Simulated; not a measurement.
Consider the redistribution: `[CH3][In]([F])[GeH3]` + `NBS` → `[CH3][In]([NH2])[GeH3]` + `FBS`.

Gas-phase electronic energies from the program, PBE0-D4/def2-TZVP geometries. CCSD(T)/CBS adds triple-zeta CCSD(T) − MP2 to the extrapolated MP2 energy (def2 sets, frozen cores). This one scheme is used for every species. Functionals use def2-TZVPP. HSE06 is defined as in plane-wave codes. def2 core potentials past Kr. For Ge, In outer-core shells are correlated without core-valence functions, which leaves a few kJ/mol of doubt a bond. Scalar relativity is left out up to krypton. Each species was taken in one conformer, which may not be the lowest.

Q: Is it downhill or uphill in electronic energy at CCSD(T)/CBS, and by how much? (Best estimate.)

A: the program gave: Uphill: ΔE = +46.8 kJ/mol.

Q: What do these levels give: PBE-D4, r2SCAN-D4, r2SCAN0-D4, BHLYP-D4, ωB97M-V, PBE, PBE0, r2SCANh, HSE06, MP2/def2-SVP, HF/def2-TZVPP, SCS-MP2/def2-QZVPP? (Estimate.)

A: The calculation gave: PBE-D4 56.9, r2SCAN-D4 55.3, r2SCAN0-D4 53.0, BHLYP-D4 53.0, ωB97M-V 51.1, PBE 57.8, PBE0 55.3, r2SCANh 54.7, HSE06 55.1, MP2/def2-SVP 51.8, HF/def2-TZVPP 50.5, SCS-MP2/def2-QZVPP 47.0 kJ/mol.

Largest T1 diagnostic among the species: 0.014.

From BLYP to BHLYP (50 % exact exchange), in def2-TZVPP and without D4, ΔE moves by −4.1 kJ/mol. Leaving LDA and LC-ωPBE aside and taking each functional with its dispersion term where it has one, the values, not all of them listed here, spread over 10.3 kJ/mol, from PBE-QIDH to revPBE-D4. LDA lies −6.6 kJ/mol from PBE without D4.

Wall times of runs on species here (5 to 12 atoms): revPBE-D4/def2-TZVPP single point (4 runs), 0.55 to 2.7 s each on 2 to 4 threads, plus one NVIDIA H100 GPU for one of the runs; CCSD(T)/def2-QZVPP single point, 3.1 min on 2 threads. The processor was AMD EPYC 7R13 (where recorded). Some hosts and some GPUs were shared, so the times are rough. The program was a development build.
